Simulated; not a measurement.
**Redistribution: C2H3F3 + C2H3FI2 → C2H2F3I + C2H4FI**

Species: C2H3F3 (1,1,1-trifluoroethane) `CC(F)(F)F`, singlet; C2H3FI2 `FC(I)CI`, singlet; C2H2F3I (1,1,1-trifluoro-2-iodoethane) `FC(F)(F)CI`, singlet; C2H4FI (1-fluoro-2-iodoethane) `FCCI`, singlet. The partners trade H for I; both sit on C, so the bond types are kept.

Shapes, held fixed at every level: PBE0-D4/def2-TZVP. Flexible molecules stand in one conformer, not always the lowest. Programs: an electronic-structure code. The zero-point and thermal change to 298 K, harmonic and unscaled (PBE0-D4/def2-TZVP), is +1.8 kJ/mol.

| level | kind | ΔH(298 K) (kJ/mol) | less CCSD(T)/def2-TZVPP | core time (sum over the molecules) |
| --- | --- | --- | --- | --- |
| HF/def2-TZVPP | Hartree–Fock | +12.1 | -7.5 | – |
| SPW92/def2-TZVPP | LDA | +32.7 | +13.1 | 15 s |
| PBE0-D4/def2-TZVPP | global hybrid | +24.9 | +5.3 | 36 s |
| r2SCAN0-D4/def2-TZVPP | global hybrid | +25.6 | +6.0 | 53 s |
| wB97M-V/def2-TZVPP | range-separated hybrid | +20.3 | +0.7 | 2 min |
| wB97X-V/def2-TZVPP | range-separated hybrid | +18.5 | -1.1 | 86 s |
| CCSD/def2-TZVPP | coupled cluster or CI | +16.9 | -2.7 | – |
| CCSD(T)/def2-TZVPP | coupled cluster or CI | +19.6 | 0.0 | 49 min |

The highest level, CCSD(T)/def2-TZVPP, gives ΔH(298 K) = +19.6 kJ/mol; the levels span +12.1 to +32.7. The column of differences is taken from that level and isn't an error. No measured value is set beside it here. For atoms past krypton def2 sets carry core potentials with scalar relativity. Outer-core shells of I are correlated in most correlated rows, in sets that cover them unevenly. Core time is wall time times threads, on shared x86 and Arm servers, and rough.

Timing: 28 timed runs behind this (inputs of 8 atoms) took 0.7 s to 6.3 min of wall time each (median 6.3 s), on 2 to 4 threads of Arm Neoverse V2 (where recorded). For example: PBE0-D4/def2-TZVPP single point (4 runs), 1.5 to 3.7 s each; wB97X-V/def2-TZVPP single point (4 runs), 3.6 to 9.5 s each; wB97M-V/def2-TZVPP single point (4 runs), 4.6 to 14 s each; CCSD(T)/def2-TZVPP single point (4 runs), 29 s to 6.3 min each. Each time covers all that its run computed. Some hosts were shared, and the program was a development build.
